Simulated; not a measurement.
The numbers below are computed, except where a source is named.
Problem. Neutral roentgenium, 111 electrons, occupied as [Rn] 5f14 6d10 7s1 (a chosen configuration; the ground configuration is not known). Code: a radial shooting solver on a logarithmic mesh with Libxc functionals. Model: Dirac Kohn-Sham, PBE, spin-unpolarised, spherical densities, finite nucleus; Fermi nuclear charge, rms radius 6.05 fm (estimated from 0.836 A^(1/3) + 0.57 fm). Some entries of the table are withheld. Estimate them.

orbital  occ.  eigenvalue (hartree)  r(max) (bohr)
1s1/2       2             -6861.540       0.005412
2s1/2       2             -1387.463        0.03526
2p1/2       2             -1352.162            (1)
2p3/2       4             -973.6840            (2)
3s1/2       2             -370.4166         0.1014
3p1/2       2             -352.9378        0.09223
3p3/2       4             -261.6650         0.1152
3d3/2       4             -233.9985            (3)
3d5/2       6             -218.2159            (4)
4s1/2       2             -104.9370         0.2246
4p1/2       2             -96.36407         0.2188
4p3/2       4             -70.47402         0.2609
4d3/2       4                   (5)         0.2469
4d5/2       6                   (6)         0.2577
4f5/2       6             -35.23169         0.2110
4f7/2       8             -33.99427         0.2156
5s1/2       2             -26.71470         0.4483
5p1/2       2             -22.89909         0.4525
5p3/2       4             -15.55853         0.5320
5d3/2       4              -9.98304         0.5508
5d5/2       6              -8.93779         0.5734
6s1/2       2                   (7)         0.8944
6p1/2       2              -3.23665         0.9411
5f5/2       6              -2.40765         0.6211
5f7/2       8              -2.19366         0.6338
6p3/2       4              -1.76970          1.139
7s1/2       1              -0.30836          2.160
6d3/2       4              -0.30021          1.396
6d5/2       6              -0.20012          1.492
7p1/2       0              -0.08668          2.698

Solution. 
(1) 2p1/2 r(max) (bohr): 0.02312
(2) 2p3/2 r(max) (bohr): 0.03495
(3) 3d3/2 r(max) (bohr): 0.08712
(4) 3d5/2 r(max) (bohr): 0.09276
(5) 4d3/2 eigenvalue (hartree): -57.06468
(6) 4d5/2 eigenvalue (hartree): -52.84035
(7) 6s1/2 eigenvalue (hartree): -4.58390

Run time: the calculation behind this took 0.3 s on one thread of Arm Neoverse N1. The host was shared with other jobs, which can slow a run.
